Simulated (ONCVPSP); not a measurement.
**Logarithmic derivatives: iron, ONCV**

* Element: Fe (Z = 26)
* Generator: ONCVPSP 4.0.1
* Type: optimised norm-conserving Vanderbilt (ONCV)
* Functional: PW91
* Relativity: scalar-relativistic
* Frozen core: [Ne] 3s2
* Valence charge: 14
* Reference configuration: 3p6 3d6 4s2
* Partial waves: 4s: rc 1.75 bohr, ncon 3, nbas 6, qcut 3.8 1/bohr, 2 projectors, debl 2.8 Ha; 3p: rc 1.05 bohr, ncon 3, nbas 7, qcut 14.7 1/bohr, 2 projectors, debl 2.2 Ha; 3d: rc 1.90 bohr, ncon 3, nbas 7, qcut 9.1 1/bohr, 2 projectors, debl 1.8 Ha
* Local potential: polynomial inside 0.80 bohr (lpopt 5, dvloc0 0 Ha)
* Core correction: none

In the p channel the program set the typed energies aside and used -2.208, 0.250 Ha.

The phase is arctan(r·R′/R) of the radial function R(r), unwrapped; energies in Ha, scanned from -4 to 5 Ha. A pole is an energy at which the radial function vanishes at the test radius. The pseudo phase is shifted by a multiple of π to meet the all-electron one at the reference energy, and phase errors are pseudo minus all-electron; the curves can meet again beyond the range given. Levels narrower than the energy grid can be missing from the lists of poles.

```csv
channel,radius (bohr),reference energy (Ha),"poles, all-electron","poles, pseudo",unbroken range about the reference energy with phases within 0.05 rad,phase error 1 Ha above the reference energy (rad)
s,1.77,-0.20,"-3.37, 3.70","-2.76, 3.70",above -2.4,+0.000
p,1.07,-2.21,0.30,0.30,the whole range,-0.000
d,1.93,-0.28,"-0.04, 4.27","-0.04, 4.27",the whole range,-0.000
```

Note: ghosts flagged at negative energy: s at -76.8 eV; GHOST(+) flagged for s at 268.9 eV. A true bound ghost makes a file unfit for plane-wave use.

Phases in the s channel:

| E (Ha) | all-electron | pseudo |
| --- | --- | --- |
| -3.98 | 1.161 | 1.262 |
| -3.50 | -1.164 | 1.198 |
| -3.02 | -1.770 | 0.786 |
| -2.54 | -1.863 | -1.781 |
| -2.06 | -1.939 | -1.918 |
| -1.58 | -2.036 | -2.028 |
| -1.10 | -2.190 | -2.187 |
| -0.62 | -2.478 | -2.478 |
| -0.14 | -3.054 | -3.054 |
| 0.34 | -3.764 | -3.764 |
| 0.82 | -4.180 | -4.179 |
| 1.30 | -4.386 | -4.386 |
| 1.78 | -4.503 | -4.503 |
| 2.26 | -4.578 | -4.578 |
| 2.74 | -4.633 | -4.633 |
| 3.22 | -4.676 | -4.676 |
| 3.70 | -4.712 | -4.712 |
| 4.18 | -4.746 | -4.746 |
| 4.66 | -4.780 | -4.780 |

Cost: the ONCVPSP run behind this took 4 s of wall time on one thread (processor not recorded).
